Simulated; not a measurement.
Kinetic energies: the exact non-interacting value of the Kohn-Sham orbitals and orbital-free approximations, as 100 (|E| - |E exact|)/|E exact|, negative where the magnitude is too small. Species: N [He] 2s2 2p3; Li+ [He]; Ac2+ [Rn] 7s1; Zn [Ar] 3d10 4s2; Se+ [Ar] 3d10 4s2 4p3. All-electron calculation, non-relativistic Kohn-Sham, PBE, spin-polarised, spherical densities, point nucleus. Program: a radial shooting solver on a logarithmic mesh with Libxc functionals. Every spin shell is full or empty, so the densities are truly spherical. Functionals are evaluated on that one density, not self-consistently.

functional             N      Li+     Ac2+       Zn      Se+
exact (hartree)  54.3823  7.21521  23720.5  1777.93  2399.41
Thomas-Fermi       -9.18    -9.95    -4.45    -6.35    -6.01
von Weizsacker    -19.01    0.00   -65.85   -50.65   -52.71
TF + vW           +71.81   +90.05   +29.71   +43.00   +41.28
LC94               +0.11    +0.77    +0.04    -0.10    0.00
APBEK              +0.19    +0.68    +0.06    -0.01    +0.08
revAPBEK           +0.83    +1.56    +0.19    +0.23    +0.31
Perdew 92          -0.16    +1.18    -0.64    -0.86    -0.75
Thakkar            +0.20    +1.04    -0.79    -0.55    -0.49
Pearson            -3.19    -3.73    -0.79    -1.29    -1.13
LKT               +44.93   +60.45   +15.30   +23.34   +22.28
PG1               +37.99   +52.90   +11.91   +18.48   +17.62
Ernzerhof          +1.26    +4.65    -0.45    -0.48    -0.40

Run times: 5 timed runs behind this took 0.11 to 0.45 s of wall time each (median 0.28 s), on one thread (processor not recorded).
